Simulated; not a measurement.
Species: Ga I. Configuration: [Ar] 3d10 4s2 4p1 (the NIST ground configuration).

Calculated with a radial shooting solver on a logarithmic mesh with Libxc functionals: scalar-relativistic Kohn-Sham, BLYP, spin-unpolarised, spherical densities, point nucleus.

Energy parts (hartree):
total: -1944.32672
kinetic: 1977.48694
electron-nucleus: -4685.11288
Hartree: 839.15526
exchange-correlation: -75.85604

Orbitals (lengths in bohr, moments of r in powers of bohr; <r^-3> diverges for s and p1/2; r(90%) holds 90 % of the orbital's charge):
orbital,occ.,eigenvalue (hartree),r(90%),<r^-3>,<r^4>
1s,2,-376.0452,0.0868,-,0.00002599
2s,2,-46.39646,0.337,-,0.005437
2p,6,-40.39745,0.312,891.3,0.004005
3s,2,-5.43175,0.977,-,0.3918
3p,6,-3.62479,1.05,118.0,0.5226
3d,10,-0.69971,1.40,11.69,2.040
4s,2,-0.32728,3.58,-,70.82
4p,1,-0.09237,5.56,3.804,425.8

The highest occupied level is 4p at -2.514 eV. For comparison, the ionisation energy in NIST's Atomic Spectra Database is 5.999 eV (measured). In exact Kohn-Sham theory the highest level is minus the ionisation energy, but local and semilocal functionals leave it too shallow, through self-interaction and a potential that decays too fast; potentials with the right tail come closer. Summed over all electrons, <r^2> = 40.44 bohr^2, which gives a Langevin (diamagnetic) susceptibility term of -32 x 10^-6 cm^3/mol.

Beside tabulated values, note that spin-unpolarised runs miss the spin-polarisation part of the exchange energy of open shells.

Timing: the run behind this took 0.11 s (wall time) on one thread of Arm Neoverse V1. The host was shared, so the time is rough.
